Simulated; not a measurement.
```yaml
crystal:
  periodic: [false, false, false]
  atoms:
    - {symbol: Ga, position_ang: [1.151870, 2.189251, -1.028151]}
    - {symbol: Ga, position_ang: [0.303687, -2.624803, -0.440956]}
    - {symbol: Ga, position_ang: [0.348830, -1.374059, 2.273015]}
    - {symbol: Ga, position_ang: [-1.804310, 1.809640, -0.803889]}
    - {symbol: P, position_ang: [1.593419, -0.068976, 0.005240]}
    - {symbol: P, position_ang: [-0.020042, 0.923674, 1.299965]}
    - {symbol: P, position_ang: [-0.067446, -0.387702, -1.545529]}
    - {symbol: P, position_ang: [-1.505998, -0.467006, 0.240306]}
basis:
  gaussian: {orbitals: def2-TZVP}
magnetization: {spin_polarized: true, initial_magnetization: 2}
hamiltonian: {xc: pbe0, dispersion: d4}
scf: {omitted_lower_state_checks: [starts]}
output: {orbitals: {seedname: orbitals}}
```

```sh
$ dft run in.yaml --threads 4 --pin off --events-out ev --progress --plain --max-ram 4787MiB
```

**Question.** Does this run fit into the memory that it is given?

**Answer.** No. It has 340 basis functions, and the program plans for 6 GiB where 5 GiB are given.

Cost: the PBE0-D4/def2-TZVP single point behind this (8 atoms in its input) lasted 4.1 s of wall time on 4 threads of Arm Neoverse V2. The host was shared, and the program was a development build.
